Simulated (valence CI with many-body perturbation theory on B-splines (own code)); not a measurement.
# E1 transitions of Rn LIV

Calculated by valence CI with perturbative core correlation (CI+MBPT): five valence electrons over a frozen Dirac-Fock core [Ar] 3d10, radial functions for each j: 11 s, 11 p, 10 d, 8 f, 5 g, 2 h, with the one-electron correlation potential Σ1, the two-electron term Σ2, the three-electron term Σ3, Breit, model QED; selected CI, second order for the rest, scaled by the run's own slope (own B-spline code, finite nucleus).

The last digits are not significant, and no measured levels were compared; by estimate large intervals hold to a few tenths of a per cent, small ones and those within an open d or f shell to about a per cent. Among the levels kept, up to 2100 cm⁻¹ of a level comes from second order outside the variational space, and about a tenth of that is noise between levels of different J, which matters for small intervals.

Lines 51 to 100 of 588 in falling wavelength, among levels below 63.295 Ry, chosen from the strongest by gf and those to the six lowest levels. Wavelengths and rates use the calculated energies. Electric multipoles are in the length gauge with retardation, E1 and E2 with the static RPA response of the core. Weak lines are less certain than strong ones. Lines between different terms over intervals too small for the method are left out, as are lines whose strength nearly cancels. Where a level lies close to another of its J and parity, the split of strength between their lines is uncertain. The highest levels of a list are the least certain.

Levels are named by their leading jj configuration (3d3/2^4 stands for four electrons in 3d with j = 3/2), which in mixed levels can hold well under half, so a name can repeat and another be missing. Letters in brackets count levels of one name in rising energy.

```csv
λ vac (Å),Upper,Lower,A (s⁻¹),S (a.u.)
93.55,(4s 4p1/2^2 4p3/2 4d5/2) J=1/2,(4s^2 4p1/2 4p3/2 4d5/2) J=3/2 [b],3.98e+10,3.21e-02
92.82,(4s 4p1/2 4p3/2^2 4d5/2) J=5/2 [e],(4s^2 4p3/2^2 4d5/2) J=3/2,1.33e+10,3.15e-02
92.81,(4s 4p1/2^2 4p3/2 4f5/2) J=7/2 [b],(4s^2 4p1/2 4p3/2 4f5/2) J=7/2 [b],1.01e+10,3.20e-02
92.57,(4s 4p1/2^2 4p3/2 4d5/2) J=3/2 [b],(4s^2 4p1/2 4p3/2 4d5/2) J=1/2,2.23e+10,3.49e-02
92.48,(4s 4p1/2 4p3/2^2 4d5/2) J=3/2 [a],(4s^2 4p3/2^2 4d5/2) J=1/2,2.09e+10,3.26e-02
92.37,(4s 4p1/2^2 4p3/2 4f7/2) J=7/2 [a],(4s^2 4p1/2 4p3/2 4f7/2) J=7/2 [a],1.02e+10,3.17e-02
92.17,(4s 4p1/2^2 4p3/2 4f5/2) J=5/2 [b],(4s^2 4p1/2 4p3/2 4f5/2) J=5/2 [b],1.39e+10,3.22e-02
92.07,(4s 4p1/2 4p3/2^2 4d5/2) J=7/2 [d],(4s^2 4p3/2^2 4d5/2) J=5/2 [a],1.79e+10,5.52e-02
92.05,(4s 4p1/2^2 4p3/2^2) J=1/2,(4s^2 4p1/2 4p3/2^2) J=1/2,4.85e+10,3.74e-02
92.02,(4s 4p1/2^2 4p3/2 4f7/2) J=7/2 [a],(4s^2 4p1/2 4p3/2 4f5/2) J=9/2,1.22e+10,3.75e-02
91.55,(4s 4p1/2^2 4d5/2^2) J=3/2,(4s^2 4p1/2 4d5/2^2) J=5/2,4.39e+10,6.65e-02
91.50,(4s 4p1/2^2 4p3/2 4f7/2) J=9/2 [a],(4s^2 4p1/2 4p3/2 4f7/2) J=7/2 [a],7.93e+09,3.00e-02
91.30,(4s 4p1/2^2 4p3/2 4d5/2) J=3/2 [b],(4s^2 4p1/2 4p3/2 4d5/2) J=3/2 [b],2.92e+10,4.39e-02
91.16,(4s 4p1/2 4p3/2^2 4d3/2) J=7/2 [c],(4s^2 4p3/2^2 4d3/2) J=7/2,2.68e+10,8.02e-02
90.72,(4s 4p1/2^2 4p3/2 4d5/2) J=3/2 [a],(4s^2 4p1/2 4p3/2 4d5/2) J=5/2 [a],3.59e+10,5.29e-02
90.48,(4s 4p1/2 4p3/2^2 4d5/2) J=5/2 [d],(4s^2 4p3/2^2 4d5/2) J=5/2 [a],2.15e+10,4.71e-02
90.42,(4s 4p1/2^2 4p3/2 4f7/2) J=5/2 [b],(4s^2 4p1/2 4p3/2 4f7/2) J=3/2,2.69e+10,5.89e-02
90.41,(4s 4p1/2^2 4d3/2 4d5/2) J=7/2 [b],(4s^2 4p1/2 4d3/2 4d5/2) J=9/2,3.87e+10,1.13e-01
90.39,(4s 4p1/2^2 4p3/2 4f5/2) J=3/2 [b],(4s^2 4p1/2 4p3/2 4f5/2) J=1/2,1.85e+10,2.70e-02
90.23,(4s 4p1/2^2 4p3/2 4f7/2) J=5/2 [b],(4s^2 4p1/2 4p3/2 4f7/2) J=5/2 [b],2.33e+10,5.07e-02
90.10,(4s 4p1/2^2 4d5/2^2) J=7/2,(4s^2 4p1/2 4d5/2^2) J=7/2,1.55e+10,4.49e-02
89.81,(4s 4p1/2^2 4d5/2^2) J=7/2,(4s^2 4p1/2 4d5/2^2) J=9/2,4.58e+10,1.31e-01
89.37,(4s 4p1/2^2 4p3/2 4d5/2) J=7/2 [a],(4s^2 4p1/2 4p3/2 4d5/2) J=9/2,1.54e+10,4.35e-02
89.36,(4s 4p1/2 4p3/2^2 4d5/2) J=3/2 [d],(4s^2 4p3/2^2 4d5/2) J=3/2,2.86e+10,4.02e-02
89.32,(4s 4p1/2^2 4p3/2 4f5/2) J=3/2 [b],(4s^2 4p1/2 4p3/2 4f5/2) J=3/2 [b],2.03e+10,2.86e-02
88.22,(4s 4p1/2 4p3/2^2 4d5/2) J=3/2 [c],(4s^2 4p3/2^2 4d5/2) J=5/2 [a],2.96e+10,4.01e-02
88.18,(4s 4p1/2 4p3/2^2 4d5/2) J=5/2 [f],(4s^2 4p3/2^2 4d5/2) J=5/2 [b],2.58e+10,5.23e-02
88.14,(4s 4p1/2^2 4p3/2 4f7/2) J=7/2 [b],(4s^2 4p1/2 4p3/2 4f7/2) J=9/2 [b],3.20e+10,8.64e-02
87.55,(4s 4p1/2^2 4p3/2 4f7/2) J=7/2 [b],(4s^2 4p1/2 4p3/2 4f7/2) J=7/2 [b],1.43e+10,3.79e-02
87.34,(4s 4p1/2^2 4p3/2 4d5/2) J=5/2 [b],(4s^2 4p1/2 4p3/2 4d5/2) J=7/2 [b],4.95e+10,9.77e-02
87.29,(4s 4p1/2^2 4p3/2 4f7/2) J=9/2 [b],(4s^2 4p1/2 4p3/2 4f7/2) J=11/2,4.57e+10,1.50e-01
87.00,(4s 4p1/2 4p3/2^2 4d5/2) J=7/2 [b],(4s^2 4p3/2^2 4d5/2) J=7/2,2.14e+10,5.55e-02
86.83,(4s 4p1/2 4p3/2^2 4d5/2) J=3/2 [e],(4s^2 4p3/2^2 4d5/2) J=5/2 [b],3.76e+10,4.86e-02
86.70,(4s 4p1/2^2 4p3/2 4d5/2) J=5/2 [b],(4s^2 4p1/2 4p3/2 4d5/2) J=5/2 [b],1.74e+10,3.35e-02
86.47,(4s 4p1/2^2 4d3/2 4d5/2) J=5/2 [b],(4s^2 4p1/2 4d3/2 4d5/2) J=7/2 [a],2.55e+10,4.89e-02
86.44,(4s 4p1/2^2 4p3/2 4f7/2) J=7/2 [b],(4s^2 4p1/2 4p3/2 4f7/2) J=5/2 [a],1.25e+10,3.18e-02
86.30,(4s 4p1/2 4p3/2^2 4d5/2) J=5/2 [b],(4s^2 4p3/2^2 4d5/2) J=7/2,2.29e+10,4.36e-02
85.84,(4s 4p1/2^2 4p3/2 4f5/2) J=7/2 [b],(4s^2 4p1/2 4p3/2 4f5/2) J=9/2,3.48e+10,8.68e-02
85.40,(4s 4p1/2^2 4p3/2 4f5/2) J=5/2 [b],(4s^2 4p1/2 4p3/2 4f5/2) J=7/2 [a],2.02e+10,3.72e-02
85.36,(4s 4p1/2^2 4p3/2^2) J=3/2,(4s^2 4p1/2 4p3/2^2) J=5/2,5.82e+10,7.14e-02
85.27,(4s 4p1/2 4p3/2^3) J=1/2,(4s^2 4p3/2^3) J=3/2,4.57e+10,2.80e-02
85.09,(4p1/2^2 4p3/2^3) J=3/2,(4s 4p1/2 4p3/2^3) J=5/2,6.79e+10,8.26e-02
84.50,(4s 4p1/2 4p3/2^3) J=3/2 [b],(4s^2 4p3/2^3) J=3/2,3.33e+10,3.97e-02
84.41,(4s 4p1/2^2 4p3/2 4d3/2) J=3/2 [b],(4s^2 4p1/2 4p3/2 4d3/2) J=5/2 [a],3.03e+10,3.59e-02
84.29,(4s 4p1/2^2 4p3/2 4f7/2) J=9/2 [b],(4s^2 4p1/2 4p3/2 4f7/2) J=9/2 [a],1.64e+10,4.83e-02
84.16,(4s 4p1/2^2 4p3/2 4d5/2) J=7/2 [b],(4s^2 4p1/2 4p3/2 4d5/2) J=9/2,3.96e+10,9.31e-02
83.84,(4s 4p1/2 4p3/2^2 4d5/2) J=7/2 [c],(4s^2 4p3/2^2 4d5/2) J=9/2,3.64e+10,8.47e-02
83.52,(4s 4p1/2^2 4p3/2 4d3/2) J=5/2 [b],(4s^2 4p1/2 4p3/2 4d3/2) J=7/2,5.60e+10,9.65e-02
82.71,(4s 4p1/2 4p3/2^2 4d5/2) J=9/2 [c],(4s^2 4p3/2^2 4d5/2) J=9/2,3.43e+10,9.59e-02
82.68,(4s 4p1/2^2 4p3/2^2) J=1/2,(4s^2 4p1/2 4p3/2^2) J=3/2,1.78e+08,9.91e-05
```

Timing: the run behind this needed 7.1 min (wall time) on one thread of Intel Xeon Platinum 8259CL (Skylake/Cascade Lake). The host was shared, so the time is rough.
